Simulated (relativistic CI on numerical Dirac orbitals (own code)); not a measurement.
Radial Dirac CI calculation of I I.

Command:

```sh
python run_levels.py task.json out
```

Input:

```
atom I  Z=53  charge=0  electrons=53
nucleus A=127  rms_radius_fm=6.1750
hamiltonian dirac-coulomb  breit=on  qed=on  c_scale=1
orbitals kli  potential=per-configuration
slater_scale 1
correlation none
mixing on
grid step=0.0125 r_max=259.4
scf mixing=0.4 start=green max_iterations=150 tolerance=2e-08 node_fill=0.05
configurations
  [Kr] 4d10 5s2 5p5
  [Kr] 4d10 5s2 5p4 5d
  [Kr] 4d10 5s 5p6
  [Kr] 4d10 5s2 5p4 6s
  [Kr] 4d10 5s2 5p4 6p
end
```

Output:

```
SCF 1: [Kr] 4d10 5s2 5p5
 iter      energy (Ha)   residual   last orbital (Ha)
    1     -7113.382192   8.43e-01     -0.33958
    2     -7115.201269   3.91e-01     -0.33341
    3     -7115.588384   1.31e-01     -0.36616
    4     -7115.624967   2.00e-02     -0.38326
    5     -7115.625814   1.72e-03     -0.38234
    6     -7115.625780   5.32e-04     -0.38304
    7     -7115.625812   9.38e-05     -0.38345
    8     -7115.625814   5.88e-06     -0.38337
    9     -7115.625814   4.35e-06     -0.38337
   10     -7115.625814   2.71e-08     -0.38337
   11     -7115.625814   1.59e-08     -0.38337
SCF 2: [Kr] 4d10 5s2 5p4 5d
 iter      energy (Ha)   residual   last orbital (Ha)
    1     -7113.106427   8.25e-01     -0.06033
    2     -7114.879348   3.92e-01     -0.06204
    3     -7115.284707   1.06e-01     -0.06425
    4     -7115.308450   2.65e-02     -0.06324
    5     -7115.309643   3.01e-03     -0.06220
    6     -7115.309626   2.06e-04     -0.06204
    7     -7115.309675   1.33e-04     -0.06194
    8     -7115.309668   2.63e-05     -0.06194
    9     -7115.309667   1.60e-06     -0.06194
   10     -7115.309667   8.39e-07     -0.06194
   11     -7115.309667   2.54e-08     -0.06194
   12     -7115.309667   1.25e-08     -0.06194
SCF 3: [Kr] 4d10 5s 5p6
 iter      energy (Ha)   residual   last orbital (Ha)
    1     -7112.948861   8.36e-01     -0.33958
    2     -7114.733340   3.91e-01     -0.33757
    3     -7115.126368   1.26e-01     -0.37103
    4     -7115.159131   2.17e-02     -0.38451
    5     -7115.160087   2.04e-03     -0.38283
      ... 17 steps not shown
SCF 5: [Kr] 4d10 5s2 5p4 6p
 iter      energy (Ha)   residual   last orbital (Ha)
    1     -7113.121288   8.24e-01     -0.07854
    2     -7114.895400   3.91e-01     -0.07793
    3     -7115.301838   1.07e-01     -0.07830
    4     -7115.326771   2.29e-02     -0.07822
    5     -7115.327499   1.82e-03     -0.07794
    6     -7115.327490   3.65e-04     -0.07795
    7     -7115.327518   8.06e-05     -0.07796
    8     -7115.327521   3.90e-06     -0.07796
    9     -7115.327521   3.65e-06     -0.07796
   10     -7115.327521   1.16e-07     -0.07796
   11     -7115.327521   1.93e-08     -0.07796
orbital energies (Ha): 4s -6.7492  4p1/2 -5.0823  4p3/2 -4.6859  4d3/2 -2.0089  4d5/2 -1.9471  5s -0.7670  5p1/2 -0.4186  5p3/2 -0.3834
configuration averages (Ha): Dirac-Coulomb, Breit, QED
  5s2 5p5                      -7115.625814    5.407518    3.603151
  5s2 5p4 5d                   -7115.309667    5.407231    3.603244
  5s 5p6                       -7115.160079    5.407508    3.602153
  5s2 5p4 6s                   -7115.366425    5.407291    3.603320
  5s2 5p4 6p                   -7115.327521    5.407300    3.603250
levels: no., configuration, term, J, E (cm-1), weight
   1 5s2 5p5                2P*  3/2              0.0  1.00
   2 5s2 5p5                2P*  1/2           7762.4  1.00
   3 5s2 5p4 6s             4P   5/2          49189.2  0.92
   4 5s2 5p4 6s             2P   3/2          51166.4  0.60
   5 5s2 5p4 6s             4P   1/2          55798.8  0.86
   6 5s2 5p4 6s             4P   3/2          56556.2  0.65
   7 5s2 5p4 6p             4P*  5/2          57776.2  0.71
   8 5s2 5p4 6p             4P*  3/2          58036.6  0.54
   9 5s2 5p4 6p             4D*  7/2          58551.6  0.93
  10 5s2 5p4 6s             2P   1/2          58564.8  0.91
  11 5s2 5p4 6p             2D*  5/2          58701.6  0.74
  12 5s2 5p4 6p             2P*  1/2          58935.8  0.38
  13 5s2 5p4 6p             2P*  3/2          60182.0  0.50
  14 5s2 5p4 5d             4D   7/2          60472.5  0.74
lowest total energy -7106.627265 Ha
end: converged
```

Against the reference input this run has: nuclear radius 6.175 fm. The reference run ends at -7106.769452 Ha with Breit and QED terms. With a changed speed of light or nuclear radius the levels are not those of the real ion, and the QED model is not rescaled.

With so few configurations and no correlation, terms lie too far apart (by 10 to 50 % or more near neutrality), their order can be wrong, and levels of other configurations are missing.
